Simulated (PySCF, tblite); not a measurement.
Isomers of C3H10NPSi, one GFN2-xTB conformer each. Single-point energies are computed at PBE0/pcSseg-1 (PySCF, gas phase, no added dispersion term), electronic only.

| SMILES | GFN2-xTB relative energy (kJ/mol) |
| --- | --- |
| CC/C=N/[SiH2]P | 0.0 |
| CP1(=N[SiH3])CC1 | 62.1 |
| [H]/P=C(/[SiH3])N(C)C | 91.2 |

Conformers: `[CH3:1][CH2:2]/[CH:3]=[N:4]/[SiH2:5][PH2:6]` with C1–C2–C3–N4 -125°, C3–N4–Si5–P6 110°, N4–Si5–P6–H 61° and 154°.

Problem. What does PBE0/pcSseg-1 give for the same structures?

Solution. 
| SMILES | PBE0/pcSseg-1 E (Eh) | PBE0/pcSseg-1 (kJ/mol) | GFN2-xTB (kJ/mol) | point group |
| --- | --- | --- | --- | --- |
| CC/C=N/[SiH2]P | -805.41769 | 0.0 | 0.0 | C1 |
| CP1(=N[SiH3])CC1 | -805.39148 | 68.8 | 62.1 | near Cs |
| [H]/P=C(/[SiH3])N(C)C | -805.37771 | 105.0 | 91.2 | C1 |

Both levels put the same isomer lowest; measured from each level's own lowest isomer, the values differ by up to 13.8 kJ/mol ([H]/P=C(/[SiH3])N(C)C: 91.2 against 105.0). As drawn, the lowest has a C=N bond, which the highest lacks; the highest has an Si–C bond, which the lowest lacks.

Problem. Which frontier levels, dipoles and rotational constants go with these structures?

Solution. 
```
               SMILES  HOMO (eV, PBE0/pcSseg-1)  LUMO (eV)  dipole (D)       A, B, C (MHz)
       CC/C=N/[SiH2]P                     -6.95      -0.72        1.87  6581, 797.8, 738.7
     CP1(=N[SiH3])CC1                     -6.41       0.62        3.89    3938, 1545, 1249
[H]/P=C(/[SiH3])N(C)C                     -5.75      -0.80        3.95    2497, 2077, 1171
```

Problem. What happens when harmonic zero-point energies from GFN2-xTB frequencies are added?

Solution. 
```json
{"SMILES": "CC/C=N/[SiH2]P", "ZPE (kJ/mol)": "313.5", "electronic (kJ/mol)": "0.0", "with ZPE (kJ/mol)": "0.0"}
{"SMILES": "CP1(=N[SiH3])CC1", "ZPE (kJ/mol)": "310.6", "electronic (kJ/mol)": "68.8", "with ZPE (kJ/mol)": "66.0"}
{"SMILES": "[H]/P=C(/[SiH3])N(C)C", "ZPE (kJ/mol)": "312.8", "electronic (kJ/mol)": "105.0", "with ZPE (kJ/mol)": "104.2"}
```

The zero-point energies span 2.9 kJ/mol. The order is unchanged.

Wall time of the runs with 16 atoms in the input, where recorded: PBE0/pcSseg-1 NMR shielding in PySCF (3 runs), 23 to 62 s each. They ran on one thread of Arm Neoverse N1 or Arm Neoverse V1 (where recorded). Some hosts were shared with other jobs, which can slow a run.
